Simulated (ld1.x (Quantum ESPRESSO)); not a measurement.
Transferability test, TM potential for calcium (Ca)

```json
{
  "Element": "Ca (Z = 20)",
  "Generator": "ld1.x (Quantum ESPRESSO) 7.5",
  "Type": "norm-conserving Troullier–Martins (Kleinman–Bylander form)",
  "Functional": "LDA (PZ)",
  "Relativity": "scalar-relativistic",
  "Frozen core": "[Ne]",
  "Valence charge": "10",
  "Reference configuration": "3s2 3p6 3d0 4s1.75 4p0.25",
  "Partial waves": "3s (bound): rc 1.75 bohr; 3d (bound, empty): rc 2.45 bohr; 3p (bound): rc 1.10 bohr",
  "Local potential": "the p channel",
  "Core correction": "a·sin(br)/r model core inside 0.60 bohr"
}
```

Occupied shells without a wave of their own: 4p, 4s. They enter only through the test configuration that unscreens the potential, and ld1.x also counts them in the model core charge.

Energies are relative to the spin-unpolarised reference configuration 3s2 3p6 3d0 4s1.75 4p0.25; without spin polarisation the order of configurations can differ from experiment. Spin-polarised rows fill each open shell by Hund’s rule, majority spin first.

ld1.x takes every shell without a wave as core, so the model core holds the 4p, 4s electrons as well and exchange and correlation see them twice. This cancels in the reference configuration, but the file is broken for other ones, and its errors say nothing about a proper core correction.

```tsv
valence configuration	charge	ΔE all-electron (eV)	error AE − PS (meV)
3s2 3p6 3d0 4s2 4p0	0	-0.610	+32
3s2 3p6 3d0 4s1 4p0	+1	5.852	-288
3s2 3p6 3d0 4s0 4p0	+2	17.803	-1262
3s2 3p6 3d0.5 4s1.5 4p0	0	0.412	-26
3s2 3p6 3d1 4s0 4p0	+1	7.189	-582
3s2 3p6 3d0 4s1.5 4p0	+0.5	1.956	-77
3s2 3p5 3d0 4s2 4p0	+1	34.046	+119
3s2 3p6 3d0 4s1.75 4p0.25 (spin-polarised)	0	-0.026	-7.4
3s2 3p6 3d0 4s1 4p0 (spin-polarised)	+1	5.645	-374
```

Run time: the calculation behind this took 1.2 s (wall time) on one thread (processor not recorded).
